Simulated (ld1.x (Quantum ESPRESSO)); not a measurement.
LDA (PZ) ultrasoft dataset for Tc (Z = 43), scalar-relativistic all-electron reference.

Input for ld1.x (Quantum ESPRESSO) 7.5:

```
&input
   title='Tc', zed=43., rel=1, dft='PZ', iswitch=3,
   config='[Kr] 4d5 5s1.75 5p0.25',
   nld=3, rlderiv=3.10, eminld=-5.0, emaxld=5.0, deld=0.02
 /
 &inputp
   pseudotype=3, tm=.true., lloc=-1, rcloc=2.70,
   nlcc=.true., rcore=1.45,
   which_augfun='PSQ', rmatch_augfun=1.40,
   file_pseudopw='Tc.UPF', file_wfcaegen='ae.wfc', file_wfcncgen='nc.wfc', file_beta='beta', file_chi='chi', file_wfcusgen='us.wfc'
 /
6
5S  1  0   1.75   0.00  2.15  2.85  0.0
5S  1  0   0.00   1.05  2.15  2.85  0.0
4P  2  1   6.00   0.00  1.55  1.85  0.0
5P  3  1   0.25   0.00  1.55  1.85  0.0
4D  3  2   5.00   0.00  2.10  2.25  0.0
4D  3  2   0.00   1.75  2.10  2.25  0.0
 &test
   configts(1)='4p6 4d5 5s1.75 5p0.25'
 /
```

Command:

```bash
ld1.x < Tc.in > Tc.out
```

Output (shortened: banner, matrices, multipoles, cross overlaps and the repeated all-electron block are left out):

```
[... start of the log left out ...]
     s(3D/3D) =  1.000000  <r> =   0.3993  <r2> =    0.1914  r(max) =   0.3092
     s(4D/4D) =  1.000000  <r> =   1.7208  <r2> =    3.6449  r(max) =   1.2697
     s(5S/5S) =  1.000000  <r> =   3.2532  <r2> =   12.1455  r(max) =   2.7218
     s(5P/5P) =  1.000000  <r> =   4.6044  <r2> =   24.9252  r(max) =   3.6284

     ------------------------ End of All-electron run ------------------------

     --------------------- Generating US pseudopotential ---------------------

      Generating local potential from pseudized AE potential:
      Matching radius rcloc =   2.7000

      Local pseudo, rcloc= 2.688 Estimated cut-off energy=     3.41 Ry

      Computing core charge for nlcc:

       r > 1.46 : true rho core
       r < 1.46 : rho core = a sin(br)/r    a=   1.49  b=   1.84

      Integrated core pseudo-charge :   1.53
      Wfc-us  5S rcutus= 2.826  Estimated cut-off energy=     5.65 Ry
      Wfc-us  5S rcutus= 2.826  Estimated cut-off energy=     8.73 Ry
      Wfc-us  4P rcutus= 1.847  Estimated cut-off energy=    24.93 Ry
      Wfc-us  5P rcutus= 1.847  Estimated cut-off energy=    46.07 Ry
      Wfc-us  4D rcutus= 2.256  Estimated cut-off energy=    22.96 Ry
      Wfc-us  4D rcutus= 2.256  Estimated cut-off energy=    42.09 Ry

     Q pseudized with Bessel functions
     Expected ecutrho=     197.1639 due to l1=  2   l2=  2

 %%%%%%%%%%%%%%%%%%%%%%%%%%%%%%%%%%%%%%%%%%%%%%%%%%%%%%%%%%%%%%%%%%%%%%%%%%%%%%
     Error in routine chargeps (1):
     negative rho
 %%%%%%%%%%%%%%%%%%%%%%%%%%%%%%%%%%%%%%%%%%%%%%%%%%%%%%%%%%%%%%%%%%%%%%%%%%%%%%

     stopping ...
```

The run stopped because the spherical valence density built from the smooth waves and the augmentation charge turned negative at some radius.

The run took about 0.16 s on one core of a shared server CPU.
